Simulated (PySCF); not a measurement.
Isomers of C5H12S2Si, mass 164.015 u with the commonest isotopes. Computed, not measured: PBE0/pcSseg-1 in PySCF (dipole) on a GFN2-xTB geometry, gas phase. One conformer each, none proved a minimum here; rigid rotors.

Question: Order these by radius of gyration √(Σ m r²/M), largest first.
A. `[CH3:1][CH2:2][C@:3]1([CH3:4])[SiH2:5][S:6][CH2:7][S:8]1` with C1–C2–C3–C4 66°, C2–C3–Si5–S6 -148°, C3–Si5–S6–C7 7°, Si5–S6–C7–S8 24°, S6–C7–S8–C3 -47°
B. `[CH3:1][S:2][C@@H:3]1[CH2:4][CH2:5][Si@H:6]1[S:7][CH3:8]` with C1–S2–C3–C4 -75°, C5–Si6–S7–C8 -92°, S2–C3–C4–C5 -130°, C3–C4–C5–Si6 12°, C4–C5–Si6–S7 -122°, S2–C3–Si6–C5 128°
C. `[CH3:1][C@@H:2]1[SiH2:3][S:4][CH2:5][CH2:6][C@@H:7]1[SH:8]` with C6–C7–S8–H -53°, C1–C2–Si3–S4 -74°, C2–Si3–S4–C5 -48°, Si3–S4–C5–C6 59°, S4–C5–C6–C7 -72°

Answer: B (2.477 Å), C (2.201 Å), A (2.089 Å).

Question: Order these by rotational constant B, largest first.
A. `[CH3:1][CH2:2][C@:3]1([CH3:4])[SiH2:5][S:6][CH2:7][S:8]1` with C1–C2–C3–C4 66°, C2–C3–Si5–S6 -148°, C3–Si5–S6–C7 7°, Si5–S6–C7–S8 24°, S6–C7–S8–C3 -47°
B. `[CH3:1][S:2][C@@H:3]1[CH2:4][CH2:5][Si@H:6]1[S:7][CH3:8]` with C1–S2–C3–C4 -75°, C5–Si6–S7–C8 -92°, S2–C3–C4–C5 -130°, C3–C4–C5–Si6 12°, C4–C5–Si6–S7 -122°, S2–C3–Si6–C5 128°
C. `[CH3:1][C@@H:2]1[SiH2:3][S:4][CH2:5][CH2:6][C@@H:7]1[SH:8]` with C6–C7–S8–H -53°, C1–C2–Si3–S4 -74°, C2–Si3–S4–C5 -48°, Si3–S4–C5–C6 59°, S4–C5–C6–C7 -72°

Answer: A (971.9 MHz), C (841.0 MHz), B (593.0 MHz).

Question: Order these by out-of-plane moment Σ m c² = (Ia + Ib − Ic)/2, largest first.
A. `[CH3:1][C@@H:2]1[SiH2:3][S:4][CH2:5][CH2:6][C@@H:7]1[SH:8]` with C6–C7–S8–H -53°, C1–C2–Si3–S4 -74°, C2–Si3–S4–C5 -48°, Si3–S4–C5–C6 59°, S4–C5–C6–C7 -72°
B. `[CH3:1][S:2][C@@H:3]1[CH2:4][CH2:5][Si@H:6]1[S:7][CH3:8]` with C1–S2–C3–C4 -75°, C5–Si6–S7–C8 -92°, S2–C3–C4–C5 -130°, C3–C4–C5–Si6 12°, C4–C5–Si6–S7 -122°, S2–C3–Si6–C5 128°
C. `[CH3:1][CH2:2][C@:3]1([CH3:4])[SiH2:5][S:6][CH2:7][S:8]1` with C1–C2–C3–C4 66°, C2–C3–Si5–S6 -148°, C3–Si5–S6–C7 7°, Si5–S6–C7–S8 24°, S6–C7–S8–C3 -47°

Answer: C (70.78 u·Å²), A (62.05 u·Å²), B (51.87 u·Å²).

| SMILES | point group | Ia (u·Å²) | Ib (u·Å²) | Ic (u·Å²) | κ | μa (D) | μb (D) | μc (D) |
| --- | --- | --- | --- | --- | --- | --- | --- | --- |
| CC[C@]1(C)[SiH2]SCS1 | C1 | 266.52 | 519.97 | 644.92 | -0.66 | 1.97 | 0.00 | 0.96 |
| C[C@@H]1[SiH2]SCC[C@@H]1S | C1 | 255.81 | 600.96 | 732.67 | -0.76 | 0.34 | 0.06 | 0.07 |
| CS[C@@H]1CC[Si@H]1SC | C1 | 206.02 | 852.30 | 954.58 | -0.93 | 0.46 | 1.67 | 0.09 |

Cost: 3 timed runs behind this (PBE0/pcSseg-1 NMR shielding; inputs of 20 atoms) took 76 to 86 s of wall time each, on one thread of Arm Neoverse N1. The hosts were shared with other jobs, which can slow a run.
